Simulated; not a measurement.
Ca2+, 18 electrons, occupied as [Ar]. Method: scalar-relativistic Kohn-Sham, B86b exchange with PBE correlation, spin-polarised, spherical densities, finite nucleus; Fermi nuclear charge, rms radius 3.4776 fm; computed with a radial shooting solver on a logarithmic mesh with Libxc functionals.

Unscreened Slater integrals over Kohn-Sham orbitals (hartree). They are taken over the spin-up orbitals. Empty in this configuration: 3d.

integral,value
"F0(3p,3p)",0.71882
"F2(3p,3p)",0.36145
"F0(3p,3s)",0.74872
"G1(3p,3s)",0.49774
"F0(3p,2p)",0.97917
"F2(3p,2p)",0.18060
"G0(3p,2p)",0.071134
"G2(3p,2p)",0.072834
"F0(3p,3d)",0.60697
"F2(3p,3d)",0.28159
"G1(3p,3d)",0.35190
"G3(3p,3d)",0.20980
"F0(3s,3s)",0.78265
"F0(3s,2p)",1.0411
"G1(3s,2p)",0.081861
"F0(3s,3d)",0.62700
"G2(3s,3d)",0.26118
"F0(2p,2p)",2.7933
"F2(2p,2p)",1.3052
"F0(2p,3d)",0.74920
"F2(2p,3d)",0.10836
"G1(2p,3d)",0.068769
"G3(2p,3d)",0.038759
"F0(3d,3d)",0.53023
"F2(3d,3d)",0.24399
"F4(3d,3d)",0.15155

The run behind this took 0.19 s of wall time on one thread (processor not recorded).
